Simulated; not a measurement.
Xe+, 53 electrons, occupied as [Kr] 4d10 5s2 5p5. Calculated with a radial shooting solver on a logarithmic mesh with Libxc functionals: Dirac Kohn-Sham, PBE, spin-unpolarised, spherical densities, point nucleus; open shells are shared between the two j in proportion to 2j + 1.

Radial electron density D(r) = 4 pi r^2 rho(r):

| r (bohr) | D(r) (e/bohr) |
|---|---|
| 0.002516 | 9.799 |
| 0.003355 | 15.19 |
| 0.004475 | 22.85 |
| 0.005921 | 32.71 |
| 0.007897 | 44.92 |
| 0.01045 | 57.24 |
| 0.01394 | 67.39 |
| 0.01844 | 71.43 |
| 0.02459 | 68.42 |
| 0.03254 | 62.96 |
| 0.0434 | 64.41 |
| 0.05789 | 77.71 |
| 0.0766 | 90.37 |
| 0.1022 | 84.73 |
| 0.1352 | 68.18 |
| 0.1803 | 68.29 |
| 0.2385 | 77.05 |
| 0.3182 | 58.13 |
| 0.421 | 29.97 |
| 0.5615 | 27.26 |
| 0.7488 | 28.59 |
| 0.9908 | 16.95 |
| 1.322 | 7.805 |
| 1.749 | 5.282 |
| 2.332 | 3.218 |
| 3.086 | 1.169 |
| 4.116 | 0.2141 |
| 5.445 | 0.01904 |
| 7.263 | 0.0005496 |

D(r) has 4 maxima, at r = 0.0187, 0.0823, 0.237, 0.675 bohr, and minima at 0.0364, 0.155, 0.494 bohr, inside which lie 2.02, 11.16, 29.00 electrons.

Time and hardware: the calculation behind this took 0.1 s of wall time on one thread (processor not recorded).
